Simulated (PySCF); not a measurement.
# Structure elucidation problem

An unknown has the formula C$_{6}$H$_{10}$OSi. Its calculated NMR data are:

$^{1}$H NMR (300 MHz, computed): δ 6.45 (m, 1H), 5.45 (m, 1H), 5.37 (m, 1H), 4.99 (s, 2H), 4.43 (d, 2H), 2.09 (s, 3H).

$^{13}$C{$^{1}$H} NMR (computed): δ 148.4, 120.8, 113.2, 84.5, 70.1, 5.9.

- GFN2-xTB geometry
- shielding tensors at PBE0/pcSseg-1 (GIAO)
- code: PySCF 2.14.0 with density-fitted response routines
- relativity neglected, a single conformation, no solvent, rapidly exchanging positions averaged

References, each an isolated molecule treated in the same way: TMS for $^{1}$H (σref 31.72), $^{13}$C (σref 186.93).

Question: Which of these isomers gave the spectra?
A. C=C/C=C/C(=C)O[SiH3]
B. COC1=CC(C)=C[SiH2]1
C. C=CCO[SiH2]C#CC
D. C=C(C)[C@H]1C[SiH2]C1=O

Answer: C. 

Rings plus π bonds: 3 (no ring in the answer). 6 carbon signals for 6 carbons: no two carbons are equivalent. Carbon types of the structure: 2 × C, 1 × CH, 2 × CH2, 1 × CH3, leaving 2 H on heteroatoms. δC 148.4: alkene CH; as expected for a trigonal carbon in a double bond. δC 120.8: terminal =CH2 carbon; the olefinic region. δC 113.2, 84.5: alkyne carbon. δC 70.1: allylic sp3 CH2 bonded to O; pulled downfield by the heteroatom. δH 6.45: hydrogen on an alkene CH; olefinic region.

The others: C=C/C=C/C(=C)O[SiH3] would give 8 signals for carbon-bound and other non-exchanging H, not 6; C=C(C)[C@H]1C[SiH2]C1=O would give 8 signals for carbon-bound and other non-exchanging H, not 6; COC1=CC(C)=C[SiH2]1 would give 5 signals for carbon-bound and other non-exchanging H, not 6.

Shifts are as computed. Against solution values, carbons near 30 ppm lie about +3 ppm off and those near 130 ppm about +5 ppm. Of 1211 compounds with measured shifts, 218 miss one by over three times the rms of a fit or turn the order of signals round; such compounds aren't used in these exercises. No couplings were computed; multiplicities are counted from neighbouring protons, with m where these are inequivalent, close in shift, in a saturated or five-membered ring or joined by F or P, and br s for small geminal =CH2 splittings.

Cost: 4 timed runs behind this (PBE0/pcSseg-1 NMR shielding; inputs of 18 atoms) needed 23 to 91 s of wall time each, on one thread of various AMD EPYC, Arm Neoverse and Intel Xeon processors. The hosts were shared, so the times are rough.
